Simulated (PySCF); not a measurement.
Run record: geometry optimisation, AuCl3(PMe2H) (`C[PH](C)->[Au]([Cl])([Cl])[Cl]`).

Computed with PBE0-D3(BJ)/def2-SVP geometry optimisation, gas phase, def2 core potentials past Kr (PySCF 2.14.0). Start geometry: GFN2-xTB. A driver script takes a list of jobs; this job's settings line and coordinates (Å) are shown.

Input:
```
{"job": {"xc": "PBE0", "basis": "def2-SVP", "d3": "d3bj", "grid": 1, "maxiter": 30, "shake": 0.03, "kind": "geom"}, "charge": 0, "multiplicity": 1}
Au     0.705870     1.912400     0.048070
Cl     2.871600     1.643290     0.111390
Cl     0.720850     4.246720    -0.001760
Cl    -1.532300     1.810430    -0.068330
P      0.360430    -0.303940     0.000470
C     -0.559390    -0.956310     1.423580
C     -0.337450    -0.957730    -1.477290
H      1.626020    -0.935290     0.088460
H     -0.053160    -0.676360     2.417370
H     -0.587190    -2.065420     1.366540
H     -1.583840    -0.566000     1.444680
H     -1.347610    -0.524230    -1.571230
H      0.167710    -0.640170    -2.360070
H     -0.470980    -2.031220    -1.378660
```

Task: Estimate the output.

Result: 
```
step   0  E = -1936.91965076  max force = 0.045698
step   1  E = -1936.93550518  max force = 0.010433
step   2  E = -1936.93664832  max force = 0.005176
step   3  E = -1936.93677046  max force = 0.002342
step   4  E = -1936.93689786  max force = 0.002561
step   5  E = -1936.93699154  max force = 0.000509
step   6  E = -1936.93700108  max force = 0.000256
optimisation converged
```

Energies in Eh; «max force» is the largest Cartesian gradient component in Eh/bohr.

Task: Give the first gradient maximum in eV/Å.

Result: With 1 Eh/bohr = 51.422 eV/Å, 2.350 eV/Å.

Task: How much energy does the optimisation release, in kJ/mol?

Result: E(step 0) − E(last step) = 0.017350 Eh, which is 45.6 kJ/mol.

Summary of the converged run: final energy -1936.93700 Eh after 6 steps; dipole 9.57 D.

Task: Give the final coordinates.

Result: 0.091 Å rms from the input after alignment:
```
atom  x, y, z in Å
Au1    0.6064    1.9304    0.0449
Cl2    2.8938    1.6959    0.2231
Cl3    0.7247    4.2407    0.0626
Cl4   -1.7186    1.9094   -0.1244
P5     0.4090   -0.3690    0.0214
C6    -0.5266   -0.9837    1.4428
C7    -0.3670   -0.9759   -1.4967
H8     1.6790   -0.9831    0.0892
H9    -0.0185   -0.6730    2.3665
H10   -0.6087   -2.0797    1.4123
H11   -1.5205   -0.5152    1.4066
H12   -1.3587   -0.5067   -1.5658
H13    0.2379   -0.6618   -2.3589
H14   -0.4519   -2.0721   -1.4805
```

Task: Estimate the wall time. Hardware: Arm Neoverse N1, one thread, no GPU (shared host). And the peak memory of the process?

Result: About 3.4 min, with 0.71 GiB resident at the peak, the Python interpreter and its libraries included.
Labels such as C1 count atoms from 1, the log's own numbers from 0.
